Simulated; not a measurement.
Total energies of Be(CN)2 (BeC₂N₂) from the program at PBE-D4/def2-TZVP, gas phase (1 Eh = 27.2114 eV = 2625.5 kJ/mol). The reference geometry is relaxed at B3LYP-D4/def2-TZVP.

Cartesian coordinates in Å:
```
Be -0.0005 -0.0087 -0.0005
C -1.5520 0.1112 -0.5290
N -2.6428 0.2015 -0.8958
C 1.5522 -0.1170 0.5272
N 2.6431 -0.1869 0.8980
```

```csv
state,geometry,energy (Eh)
charge 0 singlet,reference,-200.27539
charge 1 doublet,reference,-199.82592
charge 1 doublet,relaxed at B3LYP-D4/def2-TZVP,-199.82851
free Be atom (singlet),–,-14.62825
free C atom (triplet),–,-37.79597
free N atom (quartet),–,-54.53214
```

Task: Work out the vertical ionisation energy to the doublet.

Result: E(charge 1 doublet) − E(charge 0 singlet) = -199.82592 − (-200.27539) = 0.44947 Eh = 12.23 eV. For comparison, −ε of the highest occupied level is 9.06 eV at this level, 3.17 eV less.

Task: How much does the charge 1 doublet relax, and what is the adiabatic ionisation energy?

Result: Relaxation: -199.82592 − (-199.82851) = 0.00259 Eh = 0.07 eV. Adiabatic ionisation energy: 0.44688 Eh = 12.16 eV, without zero-point energy. 

Task: What is the binding energy per atom against free atoms?

Result: Atoms: 1 × (-14.62825) + 2 × (-37.79597) + 2 × (-54.53214) = -199.28447 Eh. Binding: -199.28447 − (-200.27539) = 0.99092 Eh = 26.96 eV, or 5.39 eV for each of 5 atoms (no zero-point energy, no counterpoise term).

At PBE-D4/def2-TZVP the gap within one spin of the charge 1 doublet nearly closes, so an electron or hole may be smeared out by delocalisation error. At PBE-D4/def2-TZVP the gap within one spin of the relaxed charge 1 doublet nearly closes, so an electron or hole may be smeared out by delocalisation error.

Timing: 3 timed runs behind this (PBE-D4/def2-TZVP single point; inputs of 5 atoms) took 0.65 to 7.5 s of wall time each, on 4 threads of Arm Neoverse V1. Launch command: `dft run in.yaml --threads 4 --pin off --events-out ev --progress --plain --max-ram 3916MiB`. The hosts were shared, so the times are rough. The program was a development build.
